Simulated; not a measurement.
Compare A (`COC(=O)C1CC1`) with its isomer B (`C/C=C/C(=O)OC`).

Calculated with an electronic-structure code (gas phase, PBE0-D4/def2-TZVP geometries, no zero-point term in ΔE). CBS: MP2 limit from def2 TZ/QZ plus the TZ coupled-cluster correction, frozen cores. Functionals use def2-TZVPP. B3LYP here is the variant with VWN-RPA as its local correlation; programs differ in this. One conformer a species, not always the lowest.

Problem. Which is lower in electronic energy at CCSD(T)/CBS, and by how much? (Estimate.)

Solution. The calculation gave: B, by 8.0 kcal/mol.

Problem. Give E(B) − E(A) in kcal/mol with MP2/def2-TZVPP, CCSD(T)/def2-TZVPP, PBE0-D4, B3LYP-D4, B3LYP, BLYP-D4, B2PLYP. (Estimate.)

Solution. The program gave: MP2/def2-TZVPP -5.1, CCSD(T)/def2-TZVPP -7.7, PBE0-D4 -5.2, B3LYP-D4 -10.4, B3LYP -11.0, BLYP-D4 -12.5, B2PLYP -9.4. None reverses the order clearly.

Problem. Does the order hold for the free energy at 298.15 K (harmonic terms from PBE0-D4)? (Estimate.)

Solution. Computed: Yes: G(B) − G(A) = -9.6 kcal/mol, for one conformer each.

Largest T1 diagnostic: 0.014.

At CCSD(T), def2-SVP lies +1.3 kcal/mol from the extrapolated value and def2-TZVPP +0.3 kcal/mol. From PBE to PBE0 (25 % exact exchange), in def2-TZVPP and without D4, E(B) − E(A) moves by +2.0 kcal/mol.

Wall-clock times of runs on species here (15 atoms): CCSD(T)/def2-SVP single point (2 runs), 1.7 to 4.8 s each; PBE0-D4/def2-TZVP vibrational analysis (2 runs), 4.3 to 4.7 min each. They ran on one NVIDIA H100 GPU, with 2 threads of AMD EPYC 7R13. The hosts and some GPUs were shared with other jobs. The program was a development build.
